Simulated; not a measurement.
Results of a calculation; reference values are marked as such.
All-electron atom: Co+ in [Ne] 3s1.5 3p6 3d8 4s0.5 (fractional occupations, a model configuration).

Code: a radial shooting solver on a logarithmic mesh with Libxc functionals. Model: non-relativistic Kohn-Sham, TPSS, spin-polarised, spherical densities, point nucleus; open shells are filled with parallel spins first; meta-GGA in the generalised Kohn-Sham scheme.

Energy parts (eV):
| part | energy |
|---|---|
| total | -37572.858 |
| kinetic | 37544.485 |
| electron-nucleus | -89376.746 |
| Hartree | 15864.715 |
| exchange-correlation | -1605.312 |

Orbitals (lengths in bohr, moments of r in powers of bohr):
orbital  occ.  eigenvalue (eV)       <r^4>   <1/r>      <r>
1s up       1        -7539.165  0.00004794   26.53  0.05687
1s down     1        -7538.853  0.00004794   26.53  0.05687
2s up       1        -892.6204     0.01078   5.713   0.2584
2s down     1        -891.4291     0.01074   5.716   0.2582
2p up       3        -774.5277    0.007977   5.663   0.2262
2p down     3        -773.4982    0.007941   5.666   0.2260
3s up       1        -108.6633      0.8186   1.800   0.7835
3s down   0.5        -105.3949      0.8324   1.793   0.7863
3p up       3         -73.3249       1.124   1.672   0.8216
3p down     3         -70.1919       1.153   1.663   0.8259
3d up       5         -16.0965       6.135   1.290    1.054
3d down     3         -13.3989       7.807   1.261    1.094
4s up     0.5         -11.9642       113.1  0.4828    2.686
4s down     0         -10.7874       131.6  0.4633    2.788

The highest occupied level is 4s up at -11.964 eV. Summed over all electrons, <r^2> = 22.83 bohr^2, which gives a Langevin (diamagnetic) susceptibility term of -18.1 x 10^-6 cm^3/mol.

The run behind this needed 0.14 s on one thread of Arm Neoverse V2. The host was shared with other jobs.
